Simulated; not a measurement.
Cost and result for the atomization energy of `CC(N)[SiH2]F` (13 atoms, 12 bonds).

```xyz
13

C     1.087    0.914   -0.566
C     0.096   -0.234   -0.472
N     0.767   -1.426    0.062
Si   -1.414    0.229    0.547
F    -2.343   -1.077    0.675
H     1.439    1.217    0.425
H     0.641    1.791   -1.042
H     1.960    0.609   -1.149
H    -0.239   -0.482   -1.487
H     0.123   -2.205    0.135
H     1.121   -1.246    0.995
H    -0.990    0.604    1.924
H    -2.249    1.306   -0.048
```

Charge 0, multiplicity 1. Geometry: relaxed with PBE0-D4/def2-TZVP. It is one conformer, not always the lowest. Program: an electronic-structure code. All runs use 4 threads of an Intel Xeon Platinum 8488C on a shared host. Times are those of one run each, without the atoms' runs, and a repeat can differ threefold. Electronic energies, without spin–orbit coupling; frozen cores. CCSD(T)/CBS adds CCSD(T) − MP2 in def2-TZVPP to the MP2 limit, and its time is that of the two runs behind it. T1 = 0.011. B3LYP takes the VWN-RPA correlation (the form of Gaussian; ORCA's B3LYP/G). HSE06 is the plane-wave form, built on full-range PBE exchange.

CCSD(T)/CBS is a level of theory with its own doubt, some kJ/mol a heavy atom from the limit and from the frozen cores, so smaller differences don't rank the functionals.

```
                             level  functions  wall time
              revPBE-D4/def2-TZVPP        278      1.6 s
   PBE-D4/def2-TZVPP (with forces)        278        2 s
               HSE06-D4/def2-TZVPP        278      2.7 s
           CAM-B3LYP-D4/def2-TZVPP        278      2.8 s
r2SCAN-D4/def2-TZVPP (with forces)        278      3.2 s
             r2SCANh-D4/def2-TZVPP        278      3.6 s
 B3LYP-D4/def2-TZVPP (with forces)        278      3.7 s
                  CCSD(T)/def2-SVP        114      4.2 s
                ωB97X-V/def2-TZVPP        278      5.5 s
  ωB97M-V/def2-TZVPP (with forces)        278        8 s
                    MP2/def2-QZVPP        538       20 s
                CCSD(T)/def2-TZVPP        278    2.1 min
                 CCSD(T)/CBS(def2)          –    2.4 min
```

(1) What atomization energy does each give, and how far from CCSD(T)/CBS? (Best estimate.)

Results:

(1) The program gave:
```tsv
level	atomization (kcal/mol)	difference from CCSD(T)/CBS	per bond
revPBE-D4/def2-TZVPP	1132.9	-11.8	-1.0
PBE-D4/def2-TZVPP (with forces)	1158.3	13.6	1.1
HSE06-D4/def2-TZVPP	1141.6	-3.1	-0.3
CAM-B3LYP-D4/def2-TZVPP	1150.1	5.4	0.5
r2SCAN-D4/def2-TZVPP (with forces)	1141.1	-3.6	-0.3
r2SCANh-D4/def2-TZVPP	1135.2	-9.5	-0.8
B3LYP-D4/def2-TZVPP (with forces)	1144.0	-0.7	-0.1
CCSD(T)/def2-SVP	1076.1	-68.6	-5.7
ωB97X-V/def2-TZVPP	1147.2	2.5	0.2
ωB97M-V/def2-TZVPP (with forces)	1146.6	1.9	0.2
MP2/def2-QZVPP	1145.0	0.3	0.0
CCSD(T)/def2-TZVPP	1114.3	-30.4	-2.5
CCSD(T)/CBS(def2)	1144.7	0.0	0.0
```

From PBE to PBE0 (25 % exact exchange), in def2-TZVPP and without D4, the atomization energy moves by −16.4 kcal/mol: exact exchange takes away binding that semilocal exchange gives to molecules. The D4 term adds +9.5 kcal/mol with B3LYP and +5.0 kcal/mol with PBE0; it sums over pairs of atoms, weighted by their polarisabilities, and B3LYP, whose exchange is more repulsive, gets the larger term. At CCSD(T), def2-SVP lies −68.5 kcal/mol from the extrapolated value and def2-TZVPP −30.4 kcal/mol: correlation converges slowly with the basis, and small sets miss more of it in the bonded molecule than in its fragments.
